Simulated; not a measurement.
The gradient vanishes at this geometry of MoF4.

```xyz
5

Mo    -0.0012     0.0004     0.0005
F      1.4457    -0.0692    -1.1586
F      0.0737     1.5696     0.9871
F     -1.5780    -0.0443    -0.9760
F      0.0597    -1.4567     1.1471
```
Charge 0, spin multiplicity 3.

Is this stationary point a minimum or a saddle point for r2SCAN/def2-TZVP with def2 ECPs, unrestricted? Give the evidence from the Hessian.

Minimum. Harmonic wavenumbers (cm⁻¹): 85, 85, 86, 113, 113, 683, 683, 683, 697. No other multiplicity that converged ends lower. At this point <S²> = 2.01.  Spin–orbit coupling is left out, which matters for heavy atoms.
